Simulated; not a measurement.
System: AlCl, net charge 0, triplet state. SMILES: [Al][Cl]
Geometry: optimised at B3LYP-D3(BJ)/def2-TZVP.

Wanted: vertical singlet-triplet gap (E(singlet) - E(triplet); the singlet is one closed-shell determinant, which may describe it poorly; each state is the SCF solution reached for its spin), in kJ/mol. Conventions: valence correlation only, UHF/UKS for unpaired electrons, spin-orbit terms neglected. No relativistic terms. CBS marks a two-point X^-3 extrapolation of the correlation energy; Hartree-Fock from the larger set. [CCSD(T)-MP2]/basis is that difference in the basis named.

| level | program | vertical singlet-triplet gap (kJ/mol) |
|---|---|---|
| B3LYP/def2-TZVPD | unnamed code | -291.8 |
| PBE0/def2-TZVPD | unnamed code | -268.8 |
| MP2/def2-TZVPPD | unnamed code | -268.0 |
| SCS-MP2/aug-cc-pV(D+d)Z | unnamed code | -278.1 |
| SCS-MP2/def2-SVPD | unnamed code | -275.6 |
| CCSD/CBS(aug-cc-pV(T+d)Z,aug-cc-pV(Q+d)Z) | unnamed code | (withheld) |
| CCSD(T)/aug-cc-pV(D+d)Z | unnamed code | (withheld) |
| CCSD(T)/def2-TZVPPD | unnamed code | -285.0 |
| RI-MP2/CBS(def2-TZVPPD,def2-QZVPPD)+[CCSD(T)-MP2]/def2-QZVPPD | unnamed code | -287.9 |
| CCSD(T)/CBS(aug-cc-pV(T+d)Z,aug-cc-pV(Q+d)Z) | unnamed code | (withheld) |

Task: Fill in the missing entries.

Result: 
- CCSD/CBS(aug-cc-pV(T+d)Z,aug-cc-pV(Q+d)Z), vertical singlet-triplet gap (kJ/mol): -283.7
- CCSD(T)/aug-cc-pV(D+d)Z, vertical singlet-triplet gap (kJ/mol): -285.3
- CCSD(T)/CBS(aug-cc-pV(T+d)Z,aug-cc-pV(Q+d)Z), vertical singlet-triplet gap (kJ/mol): -286.2
